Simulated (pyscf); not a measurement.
Hydrogen shift: `[OH][AsH]` [doublet] -> `[O][AsH2]` [doublet]

Gas phase, doublet surface, charge 0. Bonds broken: O1–H3. Bonds formed: As2–H3. Optimised with ωB97X-D3(BJ)/def2-SVP in PySCF. Correlated levels are frozen-core, on RHF or UHF. ΔMP2 is the change of the MP2 total energy from the triple- to the quadruple-zeta basis.

Transition state (Å):

```xyz
4

O      1.8408     0.7474    -0.5547
As     0.3999     0.6215    -1.5980
H      0.5152     1.1463    -0.0969
H     -0.0388    -0.8135    -1.2529
```

One imaginary mode, 1742i cm⁻¹; descent along it reached the two sides named.

```tsv
bond	change	reactant side (Å)	saddle	product side
O1–H3	breaks	0.965	1.458	2.563
As2–H3	forms	2.337	1.594	1.523
```

Electronic energies relative to the reactant's lowest minimum found (eV):

```json
[
 {"level": "ωB97X-D3(BJ)/def2-TZVP", "barrier": "2.51", "reaction energy": "+1.34", "reverse barrier": "1.16"},
 {"level": "PBE/def2-TZVP", "barrier": "2.24", "reaction energy": "+1.21", "reverse barrier": "1.04"},
 {"level": "r²SCAN/def2-TZVP", "barrier": "2.35", "reaction energy": "+1.24", "reverse barrier": "1.11"},
 {"level": "B3LYP-D3(BJ)/def2-TZVP", "barrier": "2.42", "reaction energy": "+1.29", "reverse barrier": "1.13"},
 {"level": "PBE0-D3(BJ)/def2-TZVP", "barrier": "2.44", "reaction energy": "+1.33", "reverse barrier": "1.11"},
 {"level": "M06-2X/def2-TZVP", "barrier": "2.69", "reaction energy": "+1.58", "reverse barrier": "1.11"},
 {"level": "ωB97M-D3(BJ)/def2-TZVP", "barrier": "2.55", "reaction energy": "+1.45", "reverse barrier": "1.10"},
 {"level": "HF/def2-TZVP", "barrier": "2.75", "reaction energy": "+1.25", "reverse barrier": "1.51"},
 {"level": "MP2/def2-QZVPP", "barrier": "2.97", "reaction energy": "+1.99", "reverse barrier": "0.98"},
 {"level": "CCSD/def2-TZVPP", "barrier": "2.61", "reaction energy": "+1.44", "reverse barrier": "1.17"},
 {"level": "CCSD(T)/def2-TZVPP", "barrier": "2.54", "reaction energy": "+1.43", "reverse barrier": "1.11"},
 {"level": "CCSD(T)/def2-TZVPP + ΔMP2(QZVPP)", "barrier": "2.56", "reaction energy": "+1.47", "reverse barrier": "1.09"}
]
```

With CCSD(T)/def2-TZVPP + ΔMP2(QZVPP) energies and thermal terms (ideal gas, 1 atm, RRHO with modes under 100 cm⁻¹ raised to 100, one conformer, R ln 2 for rigid chiral ones), in eV:

```json
[
 {"T (K)": "298", "ΔH‡": "2.39", "ΔG‡": "2.38", "ΔH": "+1.37", "ΔG": "+1.38"},
 {"T (K)": "600", "ΔH‡": "2.37", "ΔG‡": "2.38", "ΔH": "+1.37", "ΔG": "+1.38"},
 {"T (K)": "900", "ΔH‡": "2.36", "ΔG‡": "2.38", "ΔH": "+1.38", "ΔG": "+1.39"},
 {"T (K)": "1200", "ΔH‡": "2.35", "ΔG‡": "2.39", "ΔH": "+1.38", "ΔG": "+1.39"}
]
```

This is the saddle that the search found; another between the same sides may lie lower. The CCSD(T) − MP2 part came from the unnamed code, without density fitting, on the same reference. The frozen core leaves the outer d or s,p core shells of the metals and heavy elements correlated in the MP2 and CC values, and def2-TZVPP describes them poorly, which can shift differences by a few kcal/mol. Elements up to Kr have no core potential and no relativistic terms here.
